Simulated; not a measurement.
Computed with an electronic-structure code on PBE0-D4/def2-TZVP structures; ΔE is electronic, products minus reactants. CCSD(T)/CBS adds triple-zeta CCSD(T) − MP2 to the extrapolated MP2 energy (def2 sets, frozen cores). Functionals use def2-TZVPP. B3LYP here is the variant with VWN-RPA as its local correlation; programs differ in this. For Ga outer-core shells are correlated without core-valence functions, which leaves a few kJ/mol of doubt a bond. Scalar relativity is left out up to krypton. Each species was taken in one conformer, which may not be the lowest.

Consider the cleavage of the Si–Ga bond: `[SiH3][GaH][SH]` + `OC(O)=S` → `OC(=S)O[SiH3]` + `[SH][GaH2]`.

`[SiH3][GaH][SH]`:

Cartesian coordinates in Å:
```
Si -1.301 -0.053 0.219
Ga 0.976 0.720 0.194
S 2.509 -0.544 -0.760
H -1.417 -1.381 -0.443
H -2.185 0.908 -0.497
H -1.795 -0.178 1.617
H 1.552 2.051 0.783
H 1.662 -1.524 -1.114
```

`OC(O)=S`:

Z-matrix (Å, degrees):
```
C
O 1 1.320
S 1 1.626 2 124.4
O 1 1.335 2 110.7 3 -180.0
H 2 0.968 1 109.2 3 -180.0
H 4 0.966 1 106.9 2 -180.0
```

`OC(=S)O[SiH3]`:

Z-matrix (Å, degrees):
```
Si
O 1 1.701
H 1 1.480 2 101.0
H 1 1.477 2 110.3 3 -117.3
H 1 1.477 2 110.3 3 117.3
C 2 1.308 1 120.0 3 -180.0
S 6 1.644 2 125.0 1 0.0
O 6 1.322 2 110.2 1 -180.0
H 8 0.966 6 106.9 2 180.0
```

`[SH][GaH2]`:

Z-matrix (Å, degrees):
```
Ga
S 1 2.199
H 1 1.559 2 115.2
H 1 1.560 2 118.1 3 -180.0
H 2 1.343 1 95.0 3 180.0
```

```csv
level,ΔE (kcal/mol)
PBE0-D4,-13.9
B3LYP,-15.9
```

Question: What does CCSD(T)/CBS give? (Estimate.)

Answer: The calculation gave: -17.1 kcal/mol. The listed levels differ from it by 3.2, 1.2 kcal/mol.

Largest T1 diagnostic among the species: 0.016.

In def2-TZVPP, CCSD(T) changes the Hartree–Fock value by +3.9 kcal/mol (the triples alone add +0.3 kcal/mol) and MP2 changes it by +2.2 kcal/mol. From PBE to PBE0 (25 % exact exchange), in def2-TZVPP and without D4, ΔE moves by −1.7 kcal/mol.

CCSD(T)/CBS has its own doubt, a few kJ/mol and more with outer-core shells, so smaller differences from it don't rank the levels.

Wall-clock times of runs on species here (5 to 9 atoms): PBE0-D4/def2-TZVPP single point (4 runs), 1.2 to 4 s each on 2 to 4 threads; PBE0-D4/def2-TZVP relaxation (4 runs), 8.5 to 70 s each on 2 to 4 threads; PBE0-D4/def2-TZVP vibrational analysis (3 runs), 30 s to 2.4 min each on 2 threads; CCSD(T)/def2-TZVPP single point (4 runs), 10 s to 2 min each on 2 to 4 threads. They ran on various Arm Neoverse and Intel Xeon processors (where recorded). Some hosts were shared, and the program was a development build.
